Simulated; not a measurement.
Values are calculated unless marked as measured or tabulated.
Cf97+, configuration 1s1. Level of theory: scalar-relativistic Kohn-Sham, r2SCAN, spin-unpolarised, spherical densities, finite nucleus; meta-GGA in the generalised Kohn-Sham scheme; Fermi nuclear charge, rms radius 5.84 fm (estimated from 0.836 A^(1/3) + 0.57 fm); without spin polarisation the odd electron is poorly described (a radial shooting solver on a logarithmic mesh with Libxc functionals).

Unscreened Slater integrals over Kohn-Sham orbitals (hartree). Empty in this configuration: 2s.

\begin{tabular}{lr}
integral & value \\ \hline
F0(1s,1s) & 78.595 \\
F0(1s,2s) & 26.351 \\
G0(1s,2s) & 3.0139 \\
F0(2s,2s) & 18.316 \\
\end{tabular}

Timing: the run behind this took 0.02 s (wall time) on one thread (processor not recorded).
